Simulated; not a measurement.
`[CH2]1[AlH][Zn]1` + `CCNCN` → `[CH3][Al]1[CH2][Zn]1` + `CNCN`  (formal exchange of groups at the Al–H bond)

Computed with an electronic-structure code on PBE0-D4/def2-TZVP structures; ΔE is electronic, products minus reactants. CCSD(T)/CBS adds triple-zeta CCSD(T) − MP2 to the extrapolated MP2 energy (def2 sets, frozen cores). Scalar relativity is left out up to krypton. One conformer a species, not always the lowest.

```csv
species,HF/def2-TZVPP energy (Eh)
`[CH2]1[AlH][Zn]1`,-2059.24746
`CCNCN`,-228.39989
`[CH3][Al]1[CH2][Zn]1`,-2098.31199
`CNCN`,-189.35022
```

Work out ΔE.

ΔE = (-2098.31199) + (-189.35022) − (-2059.24746) − (-228.39989) = -0.01486 Eh = -0.40 eV. CCSD(T)/CBS gives -0.47 eV.

Largest T1 diagnostic among the species: 0.020, so the coupled-cluster value is less sure than usual.

In def2-TZVPP, CCSD(T) changes the Hartree–Fock value by −0.06 eV (the triples alone add −0.01 eV) and MP2 changes it by −0.11 eV.

Wall times of runs on species here (6 to 15 atoms): PBE0-D4/def2-TZVPP single point (4 runs), 3 to 3.7 s each; CCSD(T)/def2-TZVPP single point (2 runs), 8.4 to 14 min each. They ran on 2 to 4 threads of Arm Neoverse V1 or Arm Neoverse V2. The hosts were shared, and the program was a development build.
